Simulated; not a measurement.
Results of a calculation; reference values are marked as such.
Neutral krypton, 36 electrons, occupied as [Ar] 3d10 4s1 4p6 5p1 (not the ground configuration).

Code: a radial shooting solver on a logarithmic mesh with Libxc functionals. Model: scalar-relativistic Kohn-Sham, exchange-only r2SCAN, spin-polarised, spherical densities, finite nucleus; open shells are filled with parallel spins first; meta-GGA in the generalised Kohn-Sham scheme; Fermi nuclear charge, rms radius 4.1884 fm.

Energy parts (eV):
total: -75865.270
kinetic: 77645.615
electron-nucleus: -182764.641
Hartree: 31831.868
exchange: -2578.112

Orbitals (lengths in bohr, moments of r in powers of bohr; r(90%) holds 90 % of the orbital's charge):
orbital  occ.  eigenvalue (eV)       <r^4>  r(90%)     <r^2>      <r>
1s up       1        -14204.54  0.00001389  0.0742  0.002320  0.04149
1s down     1        -14204.40  0.00001389  0.0742  0.002320  0.04149
2s up       1        -1888.407    0.002721   0.283   0.03964   0.1833
2s down     1        -1888.343    0.002720   0.283   0.03964   0.1833
2p up       3        -1668.299    0.001974   0.261   0.03137   0.1601
2p down     3        -1668.200    0.001974   0.261   0.03137   0.1601
3s up       1        -279.7979      0.1633   0.786    0.3214   0.5288
3s down     1        -279.5920      0.1626   0.785    0.3211   0.5288
3p up       3        -208.6426      0.1953   0.821    0.3406   0.5396
3p down     3        -208.4089      0.1937   0.820    0.3398   0.5392
3d up       5         -91.3978      0.3091   0.908    0.3803   0.5556
3d down     5         -91.0844      0.3014   0.904    0.3770   0.5537
4s up       1         -31.8266       11.28    2.27     2.685    1.536
4p up       3         -16.4850       23.42    2.71     3.736    1.798
4p down     3         -14.9919       26.29    2.80     3.951    1.847
5p up       1          -1.1729        7297    11.5     68.60    7.796

The highest occupied level is 5p up at -1.173 eV. The spin density at the nucleus is 46.01 e/bohr^3 (1s 0.41, 2s 0.27, 3s 0.22, 4s 45.11). Spin moment in Bohr magnetons: 2. The electron density at the nucleus is 5.006e+04 e/bohr^3 (large components only).

Empty levels of this run are not shown, since the potential may be unsettled where no density lies.

Timing: the calculation behind this took 0.33 s (wall time) on one thread (processor not recorded).
